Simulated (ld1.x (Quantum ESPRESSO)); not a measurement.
# Plane-wave convergence, TM potential for gold

gold, norm-conserving Troullier–Martins (Kleinman–Bylander form), made with ld1.x (Quantum ESPRESSO) 7.5 (PBEsol, scalar-relativistic). Core [Xe] 4f14, reference 5d10 6s0 6p0 (charge +1). Waves: 6s (bound, empty): rc 1.65 bohr; 6p (bound, empty): rc 2.20 bohr; 5d (bound): rc 1.95 bohr. Local part: the d channel. Core correction: none.

The pseudo-atom Hamiltonian at the reference potential is diagonalised in spherical Bessel functions j_l(qr) that vanish at 20 bohr, with q² up to the cutoff. All-electron valence levels (Ry): 6s -0.9720, 6p -0.4861, 5d -1.1287.

How do the lowest levels (Ry) of each channel move with the cutoff, and are there ghosts?

```tsv
cutoff (Ry)	s #1	s #2	s #3	p #1	p #2	d #1	f #1	f #2	Σ f·Δε (mRy)
8	-1.0965	-0.2474	-0.0875	-0.4850	-0.1394	-0.4412	-0.0477	0.0517	6875.2
10	-1.2513	-0.2900	-0.1058	-0.4876	-0.1397	-0.5473	-0.0477	0.0517	5814.2
15	-2.3768	-0.8010	-0.2155	-0.4911	-0.1400	-0.7801	-0.0477	0.0515	3486.4
18	-3.3338	-0.9164	-0.2269	-0.5038	-0.3959	-0.9293	-0.0477	0.0515	1994.2
25	-3.9705	-0.9608	-0.2315	-1.0596	-0.4857	-1.0560	-0.0477	0.0514	727.2
30	-4.1170	-0.9683	-0.2323	-1.1557	-0.4857	-1.1016	-0.0477	0.0514	271.3
35	-4.1469	-0.9692	-0.2323	-1.1792	-0.4858	-1.1208	-0.0477	0.0514	79.1
45	-4.1491	-0.9698	-0.2324	-1.1846	-0.4860	-1.1282	-0.0477	0.0514	4.8
50	-4.1512	-0.9702	-0.2325	-1.1851	-0.4860	-1.1286	-0.0477	0.0514	1.1
60	-4.1521	-0.9702	-0.2325	-1.1854	-0.4860	-1.1286	-0.0477	0.0514	0.9
70	-4.1524	-0.9707	-0.2326	-1.1855	-0.4860	-1.1286	-0.0477	0.0514	0.5
400	-4.1554	-0.9720	-0.2328	-1.1864	-0.4861	-1.1287	-0.0477	0.0514	0.0
```

Result: ghost states, extra bound levels that the all-electron valence spectrum of the same l lacks: s at -56.5 eV, p at -16.1 eV (a true bound ghost makes a file unfit for plane-wave use); 10 mRy is reached at 45 Ry and 1 mRy at 55 Ry.

Time and hardware: the calculation behind this took 5.4 s on one thread (processor not recorded).
